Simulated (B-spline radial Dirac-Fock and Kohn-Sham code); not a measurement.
**X-ray lines that fill the M4 vacancy in At⁷⁺**

System: the At⁷⁺ ion, 1s2 2s2 2p6 3s2 3p6 3d10 4s2 4p6 4d10 4f14 5s2 5p6 5d10.

Method: one-electron (LDA, Dirac) transition rates at Dirac-Fock energies. Computed with a B-spline atomic structure program.

```csv
line,multipole,energy (eV),width (meV),share (%)
Mζ2 (M4-N2),E1,1998.4,4.15,3.95
M4-N3,E1,2145.7,0.413,0.393
Mβ (M4-N6),E1,2698.2,99.5,94.7
M4-O2,E1,2758.9,0.862,0.821
M4-O3,E1,2789.0,0.0856,0.0815
```

The listed lines hold 100.0 % of the radiative rate. The radiative width is 0.105 eV in the length form and 0.106 eV in the velocity form; the two differ because the transition energies are not eigenvalue differences of the potential that gave the orbitals.
